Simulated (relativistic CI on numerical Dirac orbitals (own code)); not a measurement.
Line list: Forbidden lines, Bk³⁷⁺

Calculated at this level of theory: Dirac-Coulomb-Breit CI, KLI orbitals optimised for each configuration, a model potential for QED, unscaled Slater integrals (own radial code, finite nucleus).

Configurations in the expansion (outside the closed core [Ar] 3d10 4s2): 4p⁶4d¹⁰4f¹⁴, 4p⁶4d¹⁰4f¹³5s, 4p⁶4d¹⁰4f¹²5s², 4p⁶4d¹⁰4f¹³5p, 4p⁶4d¹⁰4f¹²5s5p, 4p⁶4d¹⁰4f¹³5d, 4p⁶4d¹⁰4f¹²5p², 4p⁶4d¹⁰4f¹²5s5d, 4p⁶4d⁹4f¹⁴5s, 4p⁶4d⁹4f¹³5s², 4p⁶4d¹⁰4f¹²5p5d, 4p⁶4d¹⁰4f¹³5f, 4p⁶4d⁹4f¹³5s5p, 4p⁶4d⁹4f¹⁴5p, 4p⁶4d¹⁰4f¹³6s, 4p⁶4d¹⁰4f¹²5d², 4p⁶4d¹⁰4f¹³5g, 4p⁶4d⁹4f¹³5p², 4p⁶4d¹⁰4f¹³6p, 4p⁶4d⁹4f¹³5s5d, 4p⁶4d⁸4f¹⁴5s², 4p⁵4d¹⁰4f¹³5s², 4p⁶4d⁹4f¹⁴5d, 4p⁶4d¹⁰4f¹³6d, 4p⁶4d⁹4f¹³5p5d, 4p⁶4d¹⁰4f¹³6f, 4p⁵4d¹⁰4f¹⁴5s, 4p⁶4d⁸4f¹⁴5s5p, 4p⁵4d¹⁰4f¹³5s5p, 4p⁶4d¹⁰4f¹³7s, 4p⁶4d⁹4f¹⁴5f, 4p⁶4d¹⁰4f¹³7p, 4p⁶4d⁹4f¹³5d², 4p⁶4d⁸4f¹⁴5p², 4p⁶4d⁸4f¹⁴5s5d, 4p⁵4d¹⁰4f¹³5p². Levels of other configurations are missing.

```tsv
λ vac (Å)	Lower	Upper	Type	A (s⁻¹)	E lower (eV)	E upper (eV)
29.614	4p⁶4d¹⁰4f¹³5s ³F°4 [2]	4p⁶4d¹⁰4f¹²5s5p ³P°2 [122]	E2	8.03e+07	220.516	639.177
29.960	4p⁶4d¹⁰4f¹³5s ³F°4 [2]	4p⁶4d¹⁰4f¹²5s5p ³H°6 [115]	E2	9.86e+06	220.516	634.349
30.021	4p⁶4d¹⁰4f¹³5s ³F°4 [2]	4p⁶4d¹⁰4f¹²5s5p ³F°4 [113]	E2	6.13e+07	220.516	633.501
30.159	4p⁶4d¹⁰4f¹³5s ¹F°3 [3]	4p⁶4d¹⁰4f¹²5s5p ³G°4 [112]	E2	1.35e+08	221.462	632.560
36.809	4p⁶4d¹⁰4f¹³5s ³F°2 [4]	4p⁶4d¹⁰4f¹²5s5p ³P°0 [97]	E2	3.84e+07	236.512	573.343
67.251	4p⁶4d¹⁰4f¹³5p ³F2 [9]	4p⁶4d¹⁰4f¹²5s² ¹S0 [30]	E2	9.26e+03	317.669	502.028
69.760	4p⁶4d¹⁰4f¹³5p ³D3 [6]	4p⁶4d¹⁰4f¹²5s² ³P1 [27]	E2	5.04e+03	300.133	477.862
70.860	4p⁶4d¹⁰4f¹³5p ³G4 [7]	4p⁶4d¹⁰4f¹²5s² ¹I6 [26]	E2	4.45e+03	300.832	475.804
75.070	4p⁶4d¹⁰4f¹³5p ³G4 [7]	4p⁶4d¹⁰4f¹²5s² ³H5 [21]	E2	2.28e+03	300.832	465.991
82.323	4p⁶4d¹⁰4f¹³5p ³F2 [9]	4p⁶4d¹⁰4f¹²5s² ³P0 [23]	E2	4.00e+02	317.669	468.276
82.757	4p⁶4d¹⁰4f¹³5p ³G4 [7]	4p⁶4d¹⁰4f¹²5s² ³H6 [18]	E2	3.54e+01	300.832	450.648
114.66	4p⁶4d¹⁰4f¹²5s5p ⁵G°6 [31]	4p⁶4d¹⁰4f¹²5s5p ⁵I°8 [107]	E2	9.08e+05	521.019	629.149
114.87	4p⁶4d¹⁰4f¹²5s5p ³K°6 [64]	4p⁶4d¹⁰4f¹²5s5p ³K°8 [155]	E2	5.56e+05	546.855	654.788
115.39	4p⁶4d¹⁰4f¹²5s5p ³D°1 [44]	4p⁶4d¹⁰4f¹²5s5p ³P°0 [125]	M1	5.57e+06	534.404	641.855
120.90	4p⁶4d¹⁰4f¹²5s5p ³H°6 [73]	4p⁶4d¹⁰4f¹²5s5p ³K°8 [155]	E2	5.14e+05	552.240	654.788
121.06	4p⁶4d¹⁰4f¹²5s5p ³K°7 [74]	4p⁶4d¹⁰4f¹²5s5p ³K°8 [155]	E2	3.10e+05	552.374	654.788
121.06	4p⁶4d¹⁰4f¹²5s5p ³K°7 [74]	4p⁶4d¹⁰4f¹²5s5p ³K°8 [155]	M1	5.37e+06	552.374	654.788
121.12	4p⁶4d¹⁰4f¹²5s5p ³I°7 [33]	4p⁶4d¹⁰4f¹²5s5p ⁵I°8 [107]	E2	3.27e+05	526.785	629.149
121.12	4p⁶4d¹⁰4f¹²5s5p ³I°7 [33]	4p⁶4d¹⁰4f¹²5s5p ⁵I°8 [107]	M1	5.33e+06	526.785	629.149
121.53	4p⁶4d¹⁰4f¹²5s5p ³I°6 [34]	4p⁶4d¹⁰4f¹²5s5p ⁵I°8 [107]	E2	2.46e+05	527.126	629.149
204.63	4p⁶4d¹⁰4f¹³5p ¹D2 [11]	4p⁶4d¹⁰4f¹²5s² ³P0 [23]	E2	8.68e+00	407.686	468.276
286.43	4p⁶4d¹⁰4f¹³5p ³G5 [10]	4p⁶4d¹⁰4f¹²5s² ³H6 [18]	E2	8.87e-01	407.363	450.648
492.88	4p⁶4d¹⁰4f¹²5s² ³H6 [18]	4p⁶4d¹⁰4f¹²5s² ¹I6 [26]	M1	1.31e+04	450.648	475.804
513.05	4p⁶4d¹⁰4f¹²5s² ³P1 [27]	4p⁶4d¹⁰4f¹²5s² ¹S0 [30]	M1	1.40e+05	477.862	502.028
637.22	4p⁶4d¹⁰4f¹²5s² ¹D2 [20]	4p⁶4d¹⁰4f¹²5s² ³P1 [27]	M1	2.08e+04	458.405	477.862
737.44	4p⁶4d¹⁰4f¹³5s ³F°4 [2]	4p⁶4d¹⁰4f¹³5s ³F°3 [5]	M1	3.32e+04	220.516	237.329
781.43	4p⁶4d¹⁰4f¹³5s ¹F°3 [3]	4p⁶4d¹⁰4f¹³5s ³F°3 [5]	M1	1.17e+03	221.462	237.329
808.12	4p⁶4d¹⁰4f¹²5s² ³H6 [18]	4p⁶4d¹⁰4f¹²5s² ³H5 [21]	M1	4.74e+04	450.648	465.991
823.82	4p⁶4d¹⁰4f¹³5s ¹F°3 [3]	4p⁶4d¹⁰4f¹³5s ³F°2 [4]	M1	3.10e+04	221.462	236.512
905.83	4p⁶4d¹⁰4f¹²5s² ³F4 [19]	4p⁶4d¹⁰4f¹²5s² ³H5 [21]	M1	1.41e+03	452.303	465.991
1263.5	4p⁶4d¹⁰4f¹²5s² ³H5 [21]	4p⁶4d¹⁰4f¹²5s² ¹I6 [26]	M1	5.96e+02	465.991	475.804
1293.3	4p⁶4d¹⁰4f¹²5s² ³P0 [23]	4p⁶4d¹⁰4f¹²5s² ³P1 [27]	M1	5.34e+03	468.276	477.862
13099.7	4p⁶4d¹⁰4f¹³5s ³F°4 [2]	4p⁶4d¹⁰4f¹³5s ¹F°3 [3]	M1	5.62e+00	220.516	221.462
```

Terms are leading LS components. Brackets give the number of a level in order of energy, since labels repeat. The list gives strong lines, with weight on those to low levels, among the lowest 400 of 5164 levels, so that lines to higher ones, which can be the strongest, are missing. Levels whose partners in the same complex of configurations lie outside the list can be far off, and so can their lines. Rates are taken at the computed energies, electric ones in the length gauge.

At this charge energies of transitions that change n are usually good to better than 1 %, and those within a shell (Δn = 0) to a few per cent.

(1) From the table, what is the radiative lifetime of 4p⁶4d¹⁰4f¹²5s5p ⁵I°8?

## Answers

(1) The listed rates from this level add up to about 6.81e+06 s⁻¹, 100 % of its decay; with all channels τ = 1.47e-07 s.

LS names give the leading component of a level, which can be under half, so a name can repeat, a term be missing and a line seem to break the LS rules.

Time and hardware: the calculation behind this took 6.3 s on one thread (processor not recorded).
